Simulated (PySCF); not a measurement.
C2H6GeSi, SMILES C1=[CH][GeH2][SiH2]1. Heavy atoms are numbered as in [CH:1]1=[CH:2][GeH2:3][SiH2:4]1. Hydrogens are named by the atom that carries them.

Geometry: B3LYP-D3(BJ)/def2-SVP. This is a generated structure with no PubChem entry under its InChIKey; it may be hypothetical.

Calculation: M06-2X/def2-TZVP run with PySCF.

Atomic charges (e), one atom of each kind:

| atom | IAO | Löwdin | meta-Löwdin | Mulliken |
|---|---|---|---|---|
| C1 (CH) | -0.41 | -0.30 | -0.33 | -0.25 |
| C2 (CH) | -0.37 | -0.31 | -0.30 | -0.23 |
| Ge3 (GeH2) | 0.43 | 0.39 | 0.34 | 0.08 |
| Si4 (SiH2) | 0.49 | 0.17 | 0.38 | 0.14 |
| H on C1 | 0.15 | 0.12 | 0.12 | 0.14 |
| H on C2 | 0.15 | 0.12 | 0.12 | 0.14 |
| H on Ge3 | -0.10 | -0.07 | -0.08 | 0.01 |
| H on Si4 | -0.12 | -0.03 | -0.09 | -0.02 |
